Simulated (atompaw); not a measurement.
## cerium (Ce): PAW (atompaw) pseudisation with PBE, scalar-relativistic reference atom.

```json
{
 "Element": "Ce",
 "Generator": "atompaw 4.2.0.5",
 "Type": "PAW",
 "Functional": "PBE",
 "Relativity": "scalar-relativistic",
 "Frozen core": "[Kr] 4d10",
 "Valence charge": "12",
 "Reference configuration": "4f1 5s2 5p6 5d1 6s2 6p0",
 "Partial waves": "5s (bound): rc 2.20 bohr; 6s (bound): rc 2.10 bohr; 5p (bound): rc 1.90 bohr; 6p (bound, empty): rc 2.65 bohr; 5d (bound): rc 2.65 bohr; 5d channel at 1.2 Ry: rc 2.60 bohr; 4f (bound): rc 1.60 bohr; 4f channel at 2.95 Ry: rc 1.60 bohr",
 "Local potential": "troulliermartins scheme with l = 4 at 1 Ry, radius 2.60 bohr",
 "Core correction": "smooth core density matched at 1.35 bohr",
 "Augmentation charge": "besselshape compensation charge, radius 2.00 bohr; PAW radius 2.65 bohr; waves and projectors: custom polynom vanderbiltortho"
}
```

All-electron outer shells of the reference configuration (PBE, scalar-relativistic, ld1.x):

| shell | level (eV) | outermost node (bohr) | outermost maximum (bohr) |
| --- | --- | --- | --- |
| 4p | -211.06 | 0.33 | 0.62 |
| 4d | -110.49 | 0.31 | 0.66 |
| 5s | -40.59 | 0.75 | 1.37 |
| 5p | -23.22 | 0.81 | 1.55 |
| 4f | -5.38 | – | 0.71 |
| 6s | -3.74 | 1.82 | 3.72 |
| 5d | -3.06 | 0.92 | 2.15 |
| 6p | -1.35 | 2.16 | 4.90 |

Estimate the cutoffs (Ry, on a coarse ladder) from which the occupation-weighted sum of valence levels, in a spherical-Bessel basis at the reference potential, stays within 10 and 1 mRy of its value at 400 Ry.

45 Ry and 80 Ry.

What does a ghost test show?

No extra level below or beside the all-electron valence levels (s, p, d, f tested).

Is the overlap operator S = 1 + Σ q|β⟩⟨β| positive definite (Bessel basis up to 400 Ry)?

Yes: its lowest eigenvalue is 0.20 (s channel).

Which valence shell sets the plane-wave cutoff?

4f: its level needs 80 Ry to come within 1 mRy, against 18 Ry for 5p.

Timing: the atompaw run behind this needed 13 s of wall time on one thread (processor not recorded).
